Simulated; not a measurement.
`OC1([SiH2]F)BC1` + `O[SiH2]O` → `O[SiH2]O[SiH2]F` + `OC1BC1`  (ligand exchange at the Si–C bond)

Program: an electronic-structure code. Geometries: PBE0-D4/def2-TZVP. ΔE: electronic, gas phase. CCSD(T)/CBS is the MP2 limit (def2-TZVPP, def2-QZVPP) plus CCSD(T) − MP2 in def2-TZVPP, frozen cores. DFT in def2-TZVPP. B3LYP here is the variant with VWN-RPA as its local correlation; programs differ in this. Each species was taken in one conformer, which may not be the lowest.

`OC1([SiH2]F)BC1`:

```xyz
12

O     0.044    1.515    0.951
C     0.134    0.275    0.260
Si   -1.507   -0.512   -0.084
F    -2.189   -0.962    1.296
B     1.450   -0.507    0.314
C     1.094    0.230   -0.957
H     0.060    1.330    1.894
H    -2.428    0.454   -0.727
H    -1.328   -1.723   -0.928
H     2.273   -1.014    0.997
H     0.705   -0.208   -1.870
H     1.694    1.121   -1.145
```

`O[SiH2]O`:

Cartesian coordinates in Å:
```
O 0.581 0.592 -1.190
Si -0.092 -0.415 -0.081
O -0.381 0.304 1.366
H 0.052 1.327 -1.504
H -1.428 -0.885 -0.516
H 0.893 -1.513 0.046
H 0.375 0.591 1.880
```

`O[SiH2]O[SiH2]F`:

Cartesian coordinates in Å:
```
O 0.853 -0.838 2.076
Si 0.997 -0.775 0.448
O 0.080 0.425 -0.182
Si -1.246 0.865 -0.998
F -0.853 1.142 -2.517
H 1.266 -0.150 2.599
H 0.515 -2.082 -0.044
H 2.396 -0.490 0.050
H -2.247 -0.225 -0.996
H -1.761 2.129 -0.436
```

`OC1BC1`:

Z-matrix (Å, degrees):
```
C
B 1 1.525
C 1 1.539 2 59.7
O 1 1.396 2 121.4 3 -111.8
H 1 1.093 2 116.1 3 99.9
H 2 1.184 1 149.8 3 163.0
H 3 1.092 1 118.1 2 -99.5
H 3 1.084 1 117.4 2 120.0
H 4 0.962 1 108.0 2 145.8
```

(1) Is it downhill or uphill in electronic energy at CCSD(T)/CBS, and by how much? (An estimate is asked.)

(2) What do these levels give: PBE-D4, PBE0-D4, B3LYP-D4, ωB97M-V, PBE, r2SCAN, HF/def2-TZVPP, SCS-MP2/def2-TZVPP, CCSD(T)/def2-TZVPP, HF/def2-QZVPP, MP2/def2-QZVPP, MP2/CBS(def2)? (An estimate is asked.)

Largest T1 diagnostic among the species: 0.013.

Results:

(1) The program gave: Downhill: ΔE = -115.8 kJ/mol.

(2) The calculation gave: PBE-D4 -97.4, PBE0-D4 -107.5, B3LYP-D4 -116.2, ωB97M-V -113.4, PBE -100.1, r2SCAN -112.3, HF/def2-TZVPP -146.6, SCS-MP2/def2-TZVPP -121.1, CCSD(T)/def2-TZVPP -116.2, HF/def2-QZVPP -149.3, MP2/def2-QZVPP -116.6, MP2/CBS(def2) -115.5 kJ/mol.

The D4 term adds +4.3 kJ/mol with B3LYP and +2.2 kJ/mol with PBE0; it sums over pairs of atoms, weighted by their polarisabilities, and B3LYP, whose exchange is more repulsive, gets the larger term. From PBE to PBE0 (25 % exact exchange), in def2-TZVPP and without D4, ΔE moves by −9.6 kJ/mol. In def2-TZVPP, CCSD(T) changes the Hartree–Fock value by +30.4 kJ/mol (the triples alone add +5.3 kJ/mol) and MP2 changes it by +30.8 kJ/mol.

Wall-clock times of runs on species here (7 to 12 atoms): PBE-D4/def2-TZVPP single point (4 runs), 0.95 to 3.5 s each; B3LYP-D4/def2-TZVPP single point (4 runs), 1.3 to 6.5 s each; B97M-V/def2-TZVPP single point (3 runs), 3.2 to 9 s each; MP2/def2-QZVPP single point (4 runs), 4.9 to 34 s each; PBE0-D4/def2-TZVP relaxation (4 runs), 6 to 72 s each; CCSD(T)/def2-TZVPP single point (4 runs), 11 s to 5.7 min each. They ran on 2 to 4 threads of Arm Neoverse V1. The hosts were shared with other jobs. The program was a development build.
